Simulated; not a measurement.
Ideal-gas functions of CH$_{5}$FSiZn (`C[SiH2][Zn][F]`) at 400 K and 1 bar, from a frequency run at PBE0-D4/def2-TZVP.

Molar mass 129.52 g/mol, point group Cs (symmetry number 1), electronic degeneracy 1, moments of inertia 36.299, 338.638, 366.004 u Å². Harmonic wavenumbers (cm⁻¹, unscaled): 86, 107, 171, 172, 317, 407, 605, 646, 669, 709, 877, 891, 935, 1276, 1452, 1453, 2197, 2201, 3055, 3140, 3145.

Use S(trans) = R[1.5 ln M + 2.5 ln T − 1.1517]; rotational temperatures θ = 24.2544 K / I; S(rot) = R[ln(√π/σ · √(T³/θAθBθC)) + 1.5]; for each mode x = 1.438777 ν̃/T, S = R[x/(eˣ − 1) − ln(1 − e⁻ˣ)] and H = RT x/(eˣ − 1); 1 cm⁻¹ = 0.0119627 kJ/mol; R = 8.31446 J/(mol·K).

**Question.** By hand: the entropy, in J/(mol·K).

**Answer.** Translation 175.6. Rotation: θ = 0.6682, 0.0716, 0.0663 K, giving 115.9. Vibration, mode by mode: 18.10, 16.30, 12.49, 12.44, 7.66, 5.85, 3.32, 2.95, 2.77, 2.47, 1.53, 1.47, 1.30, 0.48, 0.28, 0.28, 0.03, 0.03, 0.00, 0.00, 0.00, in all 89.7. Electronic 0.0. Sum 381.2 J/(mol·K).

**Question.** By hand: H − E and G − E in kJ/mol, counted from the electronic energy.

**Answer.** Zero-point energy ½ × 24511 × 0.0119627 = 146.6; thermal vibration 18.6; translation, rotation and pV give 4 RT = 13.3. H − E = 178.5 kJ/mol, and G − E = 178.5 − 400 × 381.2/1000 = 26.0 kJ/mol.

Vibration gives 24 % of the entropy, 34.4 J/(mol·K) of it from the modes under 150 cm⁻¹: soft modes count most, and the harmonic formula is weakest for them. The sum counts one conformer and one mirror image; others add a mixing term.

Wall times of runs on this molecule (9 atoms): PBE0-D4/def2-TZVP relaxation, 5 s; PBE0-D4/def2-TZVP vibrational analysis, 39 s. They ran on 4 threads of AMD EPYC 9R45. The hosts were shared with other jobs. The program was a development build.
